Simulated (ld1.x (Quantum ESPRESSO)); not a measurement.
Cutoff test, Po, TM

```
Element                 : polonium (Po)
Generator               : ld1.x (Quantum ESPRESSO) 7.5
Type                    : norm-conserving Troullier–Martins (Kleinman–Bylander form)
Functional              : LDA (PZ)
Relativity              : scalar-relativistic
Frozen core             : [Xe] 4f14 5d10
Valence charge          : 6
Reference configuration : 6s2 6p1 (charge +3)
Partial waves           : 6s (bound): rc 1.85 bohr; 6d channel at 0.2 Ry: rc 2.25 bohr; 6p (bound): rc 2.20 bohr
Local potential         : the p channel
Core correction         : none
```

The pseudo-atom Hamiltonian at the reference potential is diagonalised in spherical Bessel functions j_l(qr) that vanish at 20 bohr, with q² up to the cutoff. All-electron valence levels (Ry): 6s -3.2408, 6p -2.2331.

How do the lowest levels (Ry) of each channel move with the cutoff, and are there ghosts?

| cutoff (Ry) | s #1 | d #1 | d #2 | p #1 | p #2 | f #1 | Σ f·Δε (mRy) |
| --- | --- | --- | --- | --- | --- | --- | --- |
| 8 | -3.1582 | -1.2034 | -0.5877 | -2.1970 | -0.9164 | -0.7375 | 201.4 |
| 10 | -3.2026 | -1.2035 | -0.5878 | -2.2136 | -0.9216 | -0.7384 | 96.1 |
| 15 | -3.2214 | -1.2090 | -0.5897 | -2.2312 | -0.9290 | -0.7387 | 40.7 |
| 18 | -3.2229 | -1.2197 | -0.5933 | -2.2316 | -0.9294 | -0.7389 | 37.5 |
| 21 | -3.2269 | -1.2265 | -0.5956 | -2.2316 | -0.9294 | -0.7391 | 29.3 |
| 30 | -3.2378 | -1.2342 | -0.5981 | -2.2329 | -0.9297 | -0.7393 | 6.4 |
| 35 | -3.2399 | -1.2346 | -0.5983 | -2.2330 | -0.9298 | -0.7393 | 1.9 |
| 40 | -3.2401 | -1.2346 | -0.5983 | -2.2330 | -0.9298 | -0.7393 | 1.5 |
| 45 | -3.2402 | -1.2347 | -0.5983 | -2.2331 | -0.9298 | -0.7394 | 1.4 |
| 55 | -3.2406 | -1.2348 | -0.5984 | -2.2331 | -0.9298 | -0.7394 | 0.5 |
| 60 | -3.2407 | -1.2348 | -0.5984 | -2.2331 | -0.9298 | -0.7394 | 0.2 |
| 400 | -3.2408 | -1.2348 | -0.5984 | -2.2331 | -0.9298 | -0.7394 | 0.0 |

Result: no extra level below or beside the all-electron valence levels (s, d, p, f tested); 10 mRy is reached at 30 Ry and 1 mRy at 50 Ry.

The run behind this took 1.6 s of wall time on one thread (processor not recorded).
